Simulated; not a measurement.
Geometry optimisation, RKS PBE0/def2-SVP.

Input:

```yaml
crystal:
  periodic: [false, false, false]
  atoms:
    - { symbol: "N", position_ang: [-0.92243, 0.77063, 0.33168] }
    - { symbol: Si, position_ang: [0.00888, -0.88451, 0.47522] }
    - { symbol: C, position_ang: [-1.5916, -1.86107, -0.04905] }
    - { symbol: O, position_ang: [-2.57926, -1.20919, -0.2833] }
    - { symbol: H, position_ang: [-0.93705, 1.34333, 1.17799] }
    - { symbol: H, position_ang: [-1.88635, 0.70598, -0.0024] }
    - { symbol: H, position_ang: [-0.37699, 1.29491, -0.39373] }
    - { symbol: H, position_ang: [1.02963, -0.80765, -0.55485] }
    - { symbol: H, position_ang: [0.33897, -0.98251, 1.88603] }
    - { symbol: H, position_ang: [-1.61378, -2.95676, -0.13388] }
total_charge: 1
basis:
  gaussian: { orbitals: def2-SVP }
hamiltonian:
  xc: pbe0
relax:
  f_tol: 0.015
  max_steps: 40
```

Launched with:

```bash
$ dft run input.yaml --threads 1 --pin off --max-ram 2048MiB --backend cpu --events-out ev --progress --plain --runs-dir out
```

Problem. Where does it end, and by what steps?

Solution. The run converged. Limits of this set-up: the dipole of an ion depends on the origin. After 6 steps the energy has fallen by 0.199 eV; H6 moved furthest, 0.19 Å.

```
step  energy less start (eV)  largest force component (eV/Å)  accepted
   0                  0.0000                           1.863       yes
   1                 -0.1613                           0.397       yes
   2                 -0.1880                           0.131       yes
   3                 -0.1778                           0.631        no
   4                 -0.1959                           0.078       yes
   5                 -0.1988                           0.046       yes
   6                 -0.1990                           0.010       yes
```

```xyz
10
Properties=species:S:1:pos:R:3
N -0.871 0.802 0.308
Si -0.012 -0.867 0.472
C -1.613 -1.844 -0.054
O -2.575 -1.157 -0.299
H -0.946 1.343 1.177
H -1.840 0.521 0.010
H -0.482 1.426 -0.409
H 1.092 -0.863 -0.514
H 0.379 -0.993 1.894
H -1.663 -2.954 -0.131
```

The run took 51 s on 1 thread of Arm Neoverse N1 (shared host), peak memory 0.17 GiB.
